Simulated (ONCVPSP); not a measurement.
## Debugging a pseudopotential input (berkelium (Bk), ONCVPSP 4.0.1)

Command:

```bash
oncvpsp.x < Bk.dat > Bk.out
```

Input:

```
# ATOM AND REFERENCE CONFIGURATION
# atsym  z   nc   nv     iexc    psfile
  Bk 97.00   13    5  -001012      upf
#
#   n    l    f
    1    0    2.00
    2    0    2.00
    2    1    6.00
    3    0    2.00
    3    1    6.00
    3    2   10.00
    4    0    2.00
    4    1    6.00
    4    2   10.00
    4    3   14.00
    5    0    2.00
    5    1    6.00
    5    2   10.00
    5    3    9.00
    6    0    2.00
    6    1    6.00
    7    0    1.00
    7    1    1.00
#
# PSEUDOPOTENTIAL AND OPTIMIZATION
# lmax
    3
#
#   l,   rc,      ep,       ncon, nbas, qcut
    0    2.10    0.00    4    7    4.30
    1    2.50    0.00    3    6    4.70
    2    2.05    0.04    3    7    4.10
    3    0.95    0.00    7    5   11.90
#
# LOCAL POTENTIAL
# lloc, lpopt,  rc(5),   dvloc0
    4    1    0.80    3.00
#
# VANDERBILT-KLEINMAN-BYLANDER PROJECTORs
# l, nproj, debl
    0    2    0.70
    1    2    2.00
    2    2    0.60
    3    3    0.40
#
# MODEL CORE CHARGE
# icmod, fcfact, rcfact
    3    2.50    1.35
#
# LOG DERIVATIVE ANALYSIS
# epsh1, epsh2, depsh
   -4.00    5.00    0.02
#
# OUTPUT GRID
# rlmax, drl
    6.00    0.01
#
# TEST CONFIGURATIONS
# ncnf
    4
# nvcnf
#   n    l    f
    5
    5    3    9.00
    6    0    2.00
    6    1    6.00
    7    0    2.00
    7    1    0.00
#
    5
    5    3    9.00
    6    0    2.00
    6    1    6.00
    7    0    1.00
    7    1    0.00
#
    5
    5    3    9.00
    6    0    2.00
    6    1    6.00
    7    0    0.00
    7    1    0.00
#
    5
    5    3    9.00
    6    0    1.00
    6    1    6.00
    7    0    2.00
    7    1    0.00
#
```

This is an input that runs to its end, with one change: ncon of l = 3 set to 7. The unchanged file is no sound one. Note: ghosts flagged at negative energy: s at -351.5 eV, p at -173.2 eV, d at -16.8 eV, f at -326.0 eV; no localised positive-energy state flagged. A true bound ghost makes a file unfit for plane-wave use.

**Question.** How does the run end?

**Answer.** The program refuses the input: "test_data: must have 3 <= ncon <= 5, l= 3".

```
ONCVPSP  (Optimized Norm-Conservinng Vanderbilt PSeudopotential)
scalar-relativistic version 4.0.1

test_data: must have 3 <= ncon <= 5, l=   3
test_data: must have ncon+2 <= nbas <= ncon+5, l=   3
ERROR: test_data found   2 ERROR; stopping
```
